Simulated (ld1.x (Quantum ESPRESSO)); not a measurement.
# Building the TM potential for iridium (PBE, scalar-relativistic).

* Element: iridium
* Generator: ld1.x (Quantum ESPRESSO) 7.5
* Type: norm-conserving Troullier–Martins (Kleinman–Bylander form)
* Functional: PBE
* Relativity: scalar-relativistic
* Frozen core: [Kr] 4d10 4f14 5s2
* Valence charge: 15
* Reference configuration: 5p6 5d7 6s1 6p0 (charge +1)
* Partial waves: 6s (bound): rc 2.00 bohr; 5p (bound): rc 0.45 bohr; 5d (bound): rc 2.00 bohr
* Local potential: all-electron potential smoothed inside 0.75 bohr (lloc = -1)
* Core correction: Bessel-smoothed model core inside 0.30 bohr

(1) Does this generation succeed?

Results:

(1) No. ld1.x (Quantum ESPRESSO) 7.5 stopped with "run_pseudo: Errors in PS-KS equation": the pseudo-atom solver did not find the valence states with the expected number of nodes, which is the usual sign of a ghost state. The 5p radius of 0.45 bohr lies inside the outermost node of the all-electron wave at 0.54 bohr. Before that it printed "Warning: n=2, l=1 expected 0 nodes, found 1".

The calculation behind this lasted 0.4 s of wall time on one thread (processor not recorded).
